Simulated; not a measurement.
`C[O][GeH]` + `C[Si]Br` → `[GeH][Br]` + `CO[Si]C`  (redistribution)

Program: an electronic-structure code. Geometries: PBE0-D4/def2-TZVP. ΔE: electronic, gas phase. CBS: MP2 limit from def2 TZ/QZ plus the TZ coupled-cluster correction, frozen cores. Functionals use def2-TZVPP. For Br, Ge outer-core shells are correlated without core-valence functions, which leaves a few kJ/mol of doubt a bond. Scalar relativity is left out up to krypton. Each species was taken in one conformer, which may not be the lowest.

`C[O][GeH]`:

Cartesian coordinates in Å:
```
C 0.346 0.461 0.558
O 0.024 -0.900 0.417
Ge -0.765 -1.693 -0.959
H -0.161 0.867 1.439
H 0.050 1.042 -0.323
H 1.425 0.566 0.708
H -0.919 -0.343 -1.840
```

`C[Si]Br`:

Z-matrix (Å, degrees):
```
C
Si 1 1.888
H 1 1.093 2 111.1
H 1 1.096 2 110.1 3 120.8
H 1 1.095 2 110.6 3 -121.4
Br 2 2.264 1 98.3 3 179.2
```

`[GeH][Br]`:

Cartesian coordinates in Å:
```
Ge -0.600 0.328 -0.613
Br 0.508 0.775 1.397
H 0.092 -1.102 -0.784
```

`CO[Si]C`:

Cartesian coordinates in Å:
```
C 0.085 -0.968 1.220
O 0.928 0.153 1.107
Si 1.095 1.343 -0.017
C -0.223 0.889 -1.320
H -0.502 -0.885 2.138
H -0.597 -1.063 0.371
H 0.697 -1.871 1.285
H -1.234 0.879 -0.895
H -0.042 -0.100 -1.758
H -0.208 1.622 -2.132
```

CCSD(T)/CBS gives -40.6 kJ/mol.

(1) Another level gave -46.7 kJ/mol. Which?
A. CAM-B3LYP-D4/def2-TZVPP
B. HF/def2-TZVPP
C. revPBE/def2-TZVPP
D. CCSD(T)/def2-TZVPP

Largest T1 diagnostic among the species: 0.016.

Answers

(1) A. CAM-B3LYP-D4 -46.7, CCSD(T)/def2-TZVPP -41.4, HF/def2-TZVPP -53.9, revPBE -37.2 kJ/mol.

From BLYP to BHLYP (50 % exact exchange), in def2-TZVPP and without D4, ΔE moves by −8.4 kJ/mol. Leaving LDA and LC-ωPBE aside and taking each functional with its dispersion term where it has one, the values, not all of them listed here, spread over 12.1 kJ/mol, from BHLYP-D4 to PBE-D4. At CCSD(T), def2-SVP lies +7.1 kJ/mol from the extrapolated value and def2-TZVPP −0.8 kJ/mol.

CCSD(T)/CBS has its own doubt, a few kJ/mol and more with outer-core shells, so smaller differences from it don't rank the levels.

Wall times of runs on species here (3 to 10 atoms): PBE-D4/def2-TZVPP single point (4 runs), 1.6 to 3 s each; CCSD(T)/def2-SVP single point (4 runs), 1.9 to 4.1 s each; PBE0-D4/def2-TZVPP single point (4 runs), 1.4 to 3.5 s each; B3LYP-D4/def2-TZVPP single point (4 runs), 1.8 to 4.8 s each; PBE0-D4/def2-TZVP relaxation (4 runs), 11 to 61 s each; PBE0-D4/def2-TZVP vibrational analysis (4 runs), 36 s to 2.7 min each. They ran on 2 threads (processor not recorded). The program was a development build.
